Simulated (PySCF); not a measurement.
Species: C₈H₆F (doublet state).
Z-matrix (Å and degrees, GFN2-xTB geometry), rows numbered from 1:
```
F 
C   1  1.3394
C   2  1.3474  1  126.10
C   3  1.4345  2  107.80  1  -176.74
C   4  1.4832  3  109.87  2    -6.84
C   2  1.5119  1  120.76  3  -166.26
C   6  1.5177  2   99.74  1    84.31
C   7  1.3340  6  112.10  2    89.46
C   8  1.4698  7  110.92  6     5.95
H   3  1.0735  2  126.53  1     2.92
H   5  1.0760  4  126.09  9   111.45
H   6  1.0870  2  115.96  1   -40.91
H   7  1.0757  6  120.88  2   -83.87
H   8  1.0751  7  126.07  6  -174.44
H   9  1.0791  4  118.62  5  -112.14
```

The hyperfine couplings belong to this conformer and change with its torsions.

The species is `FC1=C[C]2[C@H]3[C@@H]1C=C[C@@H]23` [radical].

Theory: UKS B3LYP, pcH-1 on C F H, non-relativistic, mean-field spin-orbit, GIAO (PySCF). Geometry: GFN2-xTB, one conformer, isolated molecule. A GFN2-xTB geometry isn't a minimum of the functional, and hyperfine couplings can be far from their values at a DFT geometry. Stability of the SCF solution: not tested.

Q: Break the g tensor into its mass correction, gauge correction and orbital-Zeeman/spin–orbit terms.

A: 
```csv
Δg (ppm),1,2,3
relativistic mass correction,-171,-171,-171
gauge correction,21,1,15
orbital Zeeman/spin–orbit,334,655,1047
total,184,485,891
```

So g = 2.00250, 2.00280, 2.00321 and g_iso = 2.00284; the tensor is rhombic: the two nearest values differ by 43 % of g3 − g1. 

Q: How much does each term add to the isotropic shift?

A: The orbital-Zeeman/spin–orbit term 679, the mass correction -171 and the gauge correction 12 ppm, for a total of 520 ppm. The orbital-Zeeman/spin–orbit term is the largest in size. The mass correction is the same along every axis, so the anisotropy comes from the other two: their spans along these axes are 19 (gauge) and 713 ppm (orbital Zeeman/spin–orbit).

Q: What are the electron Larmor frequencies g μB B/h along the three axes at 350 mT?

A: 9.8096, 9.8111, 9.8131 GHz for g1, g2 and g3, a range of 3.5 MHz.

Q: At 9.653 GHz, how far is the centre of the isotropic spectrum from where a free electron (g = 2.002319) resonates?

A: B = hν/(g μB) with μB/h = 13.99624 MHz/mT gives 344.44 mT for the free electron and 344.35 mT at g_iso, 0.09 mT lower.

Q: In a frozen sample, at which fields do the three g values resonate at 9.5, 34, 94 and 263 GHz (hyperfine left aside), and which band first spreads them over more than twice a line width of 0.3 mT?

A: 
```json
{"band": "X", "GHz": "9.5", "B(g3) mT": "338.83", "B(g2) mT": "338.90", "B(g1) mT": "338.95", "spread mT": "0.12"}
{"band": "Q", "GHz": "34.0", "B(g3) mT": "1212.66", "B(g2) mT": "1212.91", "B(g1) mT": "1213.09", "spread mT": "0.43"}
{"band": "W", "GHz": "94.0", "B(g3) mT": "3352.66", "B(g2) mT": "3353.34", "B(g1) mT": "3353.84", "spread mT": "1.18"}
{"band": "J", "GHz": "263.0", "B(g3) mT": "9380.32", "B(g2) mT": "9382.22", "B(g1) mT": "9383.63", "spread mT": "3.31"}
```

The spread grows in proportion to the frequency. W band is the first where it exceeds 0.6 mT.

The Mulliken spin populations are largest on C4 (+0.84), C2 (+0.15) and C3 (-0.09). The positive populations add up to 1.13 and the negative ones to -0.13, together 2S = 1. The angles at C4 add up to 296.4°, so it is pyramidal.

The HOMO–LUMO gaps are 5.49 eV among the α and 4.02 eV among the β orbitals.

Cost: the PySCF run behind this (15 atoms in its input) needed 1.7 min of wall time on one thread of Arm Neoverse V2, with a peak memory of 1 GiB. The host was shared with other jobs, which can slow a run.
